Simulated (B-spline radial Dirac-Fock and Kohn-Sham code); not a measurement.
Model: a relativistic central-field model (Hartree-Slater potential of the initial state, Latter tail, multipole expansion of the photon field, Dirac-Fock thresholds). Program: a radial B-spline solver. Kinetic energies are from the vacuum level. Open shells are spread statistically over j, without multiplet splitting. Without correlation, outer binding energies are uncertain by a few eV, most for open f shells.

Question: A free atom or ion in its tabulated ground configuration is ionised with 1000 eV photons and gives these photoelectron lines. Identify it and assign the lines.

| kinetic energy (eV) | relative cross section |
| --- | --- |
| 340.9 | 15.7 |
| 447.5 | 15.6 |
| 520.5 | 46.5 |
| 695.6 | 64.2 |
| 709.1 | 96.0 |
| 885.9 | 3.7 |
| 920.3 | 3.2 |
| 931.1 | 78.1 |
| 931.3 | 8.0 |
| 933.5 | 100.0 |
| 973.9 | 2.8 |
| 974.8 | 4.0 |

Answer: Re²⁺, [Xe] 4f14 5d5. Binding energies are hν less the kinetic energy: 4s 659.1 eV, 4p1/2 552.5 eV, 4p3/2 479.5 eV, 4d3/2 304.4 eV, 4d5/2 290.9 eV, 5s 114.1 eV, 5p1/2 79.69 eV, 4f5/2 68.87 eV, 5p3/2 68.71 eV, 4f7/2 66.48 eV, 5d3/2 26.13 eV, 5d5/2 25.22 eV.

Question: A free atom or ion in its tabulated ground configuration is ionised with 8420 eV photons and gives these photoelectron lines. Identify it and assign the lines.

| kinetic energy (eV) | relative cross section |
| --- | --- |
| 6559.8 | 100.0 |
| 8247.5 | 6.4 |
| 8300.5 | 0.35 |
| 8301.1 | 0.68 |
| 8397.6 | 0.57 |
| 8404.3 | 0.0038 |
| 8404.3 | 0.0074 |

Answer: Si⁺, [Ne] 3s2 3p1. Binding energies are hν less the kinetic energy: 1s 1860.2 eV, 2s 172.5 eV, 2p1/2 119.5 eV, 2p3/2 118.9 eV, 3s 22.41 eV, 3p1/2 15.72 eV, 3p3/2 15.68 eV.

Question: A free atom or ion in its tabulated ground configuration is ionised with 9890 eV photons and gives these photoelectron lines. Identify it and assign the lines.

```csv
kinetic energy (eV),relative cross section
1651.6,20.9
2112.5,31.8
3812.6,77.6
4515.2,79.6
4827.9,100.0
7574.4,7.5
7791.2,10.2
8264.4,21.2
8601.5,17.3
8683.5,21.7
9128.5,4.8
9151.1,5.6
9297.5,2.3
9390.5,2.9
9514.8,5.6
9651.6,3.9
9670.1,4.8
9763.0,0.49
9794.8,0.54
9817.3,0.92
9825.9,0.73
9828.8,0.84
```

Answer: Rf⁴⁺, [Rn] 5f14. Binding energies are hν less the kinetic energy: 3s 8238.4 eV, 3p1/2 7777.5 eV, 3p3/2 6077.4 eV, 3d3/2 5374.8 eV, 3d5/2 5062.1 eV, 4s 2315.6 eV, 4p1/2 2098.8 eV, 4p3/2 1625.6 eV, 4d3/2 1288.5 eV, 4d5/2 1206.5 eV, 4f5/2 761.5 eV, 4f7/2 738.9 eV, 5s 592.5 eV, 5p1/2 499.5 eV, 5p3/2 375.2 eV, 5d3/2 238.4 eV, 5d5/2 219.9 eV, 6s 127.0 eV, 6p1/2 95.22 eV, 6p3/2 72.73 eV, 5f5/2 64.12 eV, 5f7/2 61.22 eV.

Question: A free atom or ion in its tabulated ground configuration is ionised with Ga Kα (9251.7 eV) photons and gives these photoelectron lines. Identify it and assign the lines.

```tsv
kinetic energy (eV)	relative cross section
2874.1	49.0
3254.3	59.5
3662.3	100.0
7778.7	10.8
7938.9	9.3
8020.1	15.9
8297.1	3.7
8313.9	5.1
8867.7	2.6
8929.0	2.0
8946.4	3.3
9048.4	0.72
9051.4	0.98
9129.9	0.57
9146.7	0.14
9150.1	0.24
```

Answer: La⁷⁺, [Kr] 4d10 5s2 5p2. Binding energies are hν less the kinetic energy: 2s 6377.6 eV, 2p1/2 5997.4 eV, 2p3/2 5589.4 eV, 3s 1473.0 eV, 3p1/2 1312.8 eV, 3p3/2 1231.6 eV, 3d3/2 954.6 eV, 3d5/2 937.8 eV, 4s 384.0 eV, 4p1/2 322.7 eV, 4p3/2 305.3 eV, 4d3/2 203.3 eV, 4d5/2 200.3 eV, 5s 121.8 eV, 5p1/2 105.0 eV, 5p3/2 101.6 eV.

Question: A free atom or ion in its tabulated ground configuration is ionised with 5100 eV photons and gives these photoelectron lines. Identify it and assign the lines.

| kinetic energy (eV) | relative cross section |
| --- | --- |
| 2594.3 | 100.0 |
| 4645.8 | 7.7 |
| 4677.9 | 0.30 |
| 4679.1 | 0.58 |

Answer: P⁹⁺, [He] 2s2 2p2. Binding energies are hν less the kinetic energy: 1s 2505.7 eV, 2s 454.2 eV, 2p1/2 422.1 eV, 2p3/2 420.9 eV.

Values without a named source are computed, but for edge energies of neutral atoms, which are taken from tables.

Of two of the runs behind this, the shorter took 3.5 s of wall time and the longer 8.8 s, on one thread of AMD EPYC 7R43 (Zen 3) or Arm Neoverse V1. The hosts were shared with other jobs.
